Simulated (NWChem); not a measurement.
```json
[
 {"": "A", "SMILES": "N[Si](N)(N)N", "formula": "SiN4H8", "geometry optimised at": "B3LYP/6-31G* (spherical d)"},
 {"": "B", "SMILES": "C#C/C=N/C", "formula": "C4H5N", "geometry optimised at": "PBE0/def2-SVP"},
 {"": "C", "SMILES": "OB(O)C[SiH2]F", "formula": "CH6BFO2Si", "geometry optimised at": "B3LYP/6-31G* (spherical d)"},
 {"": "D", "SMILES": "OB(Br)Br", "formula": "BHOBr2", "geometry optimised at": "PBE0/def2-SVP"}
]
```

Q: Rank by lowest singlet excitation energy, lowest first, as NWChem gives it at B3LYP/6-31G*, TDA. Flexible species stand in one conformer each, which need not be the lowest.

A: B (4.57 eV), D (6.05 eV), A (6.69 eV), C (7.58 eV)
